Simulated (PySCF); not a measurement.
Someone meant to run MP2/3-21G (PySCF) on ClF, singlet, geometry from GFN2-xTB.

PySCF was given this input:
```python
from pyscf import gto, scf, mp

mol = gto.Mole()
mol.atom = '''
    F    -0.000000   -0.000000   -1.099521
    Cl    0.000000    0.000000    0.582099
'''
mol.basis = '3-21g'
mol.charge = 0
mol.spin = 0
mol.verbose = 4
mol.unit = 'Bohr'
mol.build()

mf = scf.RHF(mol)
mf.kernel()

pt = mp.MP2(mf)
pt.kernel()
print('E(MP2) = %.10f' % pt.e_tot)
mf.analyze()
```

It wrote (shortened):

```
PySCF version 2.14.0

[INPUT] verbose = 4
[INPUT] num. atoms = 2
[INPUT] num. electrons = 26
[INPUT] charge = 0
[INPUT] spin (= nelec alpha-beta = 2S) = 0
[INPUT] symmetry False subgroup None
[INPUT] Mole.unit = Bohr
[INPUT] Symbol           X                Y                Z      unit          X                Y                Z       unit  Magmom
[...]
nuclear repulsion = 90.9836942947872
number of shells = 12
number of NR pGTOs = 42
number of NR cGTOs = 22
basis = 3-21g
ecp = {}

******** <class 'pyscf.scf.hf.RHF'> ********
method = RHF
initial guess = minao
damping factor = 0
level_shift factor = 0
DIIS = <class 'pyscf.scf.diis.CDIIS'>
diis_start_cycle = 1
diis_space = 8
diis_damp = 0
SCF conv_tol = 1e-09
SCF conv_tol_grad = None
SCF max_cycles = 50
direct_scf = True
direct_scf_tol = 1e-13
Set gradient conv threshold to 3.16228e-05
Initial guess from minao.
init E= -559.087591319071
[...]
cycle= 1 E= -553.833450665054  delta_E= 5.25  |g|= 0.431  |ddm|= 2.77
[...]
cycle= 2 E= -553.868884985995  delta_E= -0.0354  |g|= 0.096  |ddm|= 0.742
[...]
cycle= 3 E= -553.870563603512  delta_E= -0.00168  |g|= 0.0284  |ddm|= 0.148
[...]
cycle= 4 E= -553.870710743362  delta_E= -0.000147  |g|= 0.00509  |ddm|= 0.0412
[...]
cycle= 5 E= -553.870715126774  delta_E= -4.38e-06  |g|= 0.000579  |ddm|= 0.00582
[...]
cycle= 6 E= -553.870715220563  delta_E= -9.38e-08  |g|= 8.31e-05  |ddm|= 0.00122
[...]
cycle= 7 E= -553.870715223241  delta_E= -2.68e-09  |g|= 8.66e-06  |ddm|= 0.000207
[...]
cycle= 8 E= -553.870715223264  delta_E= -2.32e-11  |g|= 3.95e-07  |ddm|= 1.67e-05
[...]
Extra cycle  E= -553.870715223264  delta_E= 1.14e-13  |g|= 9.56e-08  |ddm|= 7.26e-07
converged SCF energy = -553.870715223264

******** <class 'pyscf.mp.mp2.RMP2'> ********
nocc = 13, nmo = 22
E(RMP2) = -554.013017733952  E_corr = -0.142302510688092
E(SCS-RMP2) = -554.009676186396  E_corr = -0.138960963132078
E_corr(same-spin) = -0.0366946727234225
E_corr(oppo-spin) = -0.10560783796467
E(MP2) = -554.0130177340
**** SCF Summaries ****
Total Energy =                        -553.870715223264369
Nuclear Repulsion Energy =              90.983694294787171
One-electron Energy =                 -943.078021510308872
Two-electron Energy =                  298.223611992257361
Two-electron Coulomb Energy =          336.667078276891914
DFT Exchange-Correlation Energy =      -38.443466284634553
HOMO-LUMO gap [eV] =                    17.505672347853537
**** MO energy ****
[...]
 ** Mulliken pop on meta-lowdin orthogonal AOs  **
 ** Mulliken pop  **
[...]
 ** Mulliken atomic charges  **
charge of    0F =     -0.44863
charge of    1Cl =      0.44863
Dipole moment(X, Y, Z, Debye):  0.00000, -0.00000, -1.40235
```

Diagnose this run.

unit='Bohr' was typed over coordinates in ångström. The run ends without an error, but with the wrong result: -554.01302 Eh against -556.28389 Eh for the correct input (2.27 Eh). Signs: nuclear repulsion 90.98 Eh in place of 48.15 Eh; MP2 correlation energy -0.1423 Eh in place of -0.1781 Eh. Mend: drop the unit.
```diff
 mol.spin = 0
-mol.unit = 'Bohr'
 mol.build()
```
